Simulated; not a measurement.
Values are calculated unless marked as measured or tabulated.
All-electron atom: No11+ in [Rn] 5f5 (the NIST ground configuration). Level of theory: scalar-relativistic Kohn-Sham, PBE, spin-polarised, spherical densities, finite nucleus; open shells are filled with parallel spins first (spin-orbit coupling, left out, can overturn this in heavy ions); Fermi nuclear charge, rms radius 5.9 fm (estimated from 0.836 A^(1/3) + 0.57 fm) (a radial shooting solver on a logarithmic mesh with Libxc functionals).

X-ray form factor f0, the Fourier transform of the density (f0(0) = 91):

| sin(theta)/lambda (1/angstrom) | f0 (electrons) |
|---|---|
| 0.05 | 90.471 |
| 0.1 | 88.930 |
| 0.15 | 86.511 |
| 0.2 | 83.409 |
| 0.25 | 79.851 |
| 0.3 | 76.059 |
| 0.4 | 68.501 |
| 0.5 | 61.713 |
| 0.6 | 55.970 |
| 0.8 | 47.018 |
| 1 | 40.222 |
| 1.25 | 33.681 |
| 1.5 | 28.596 |
| 2 | 20.985 |

The run behind this took 0.33 s of wall time on one thread (processor not recorded).
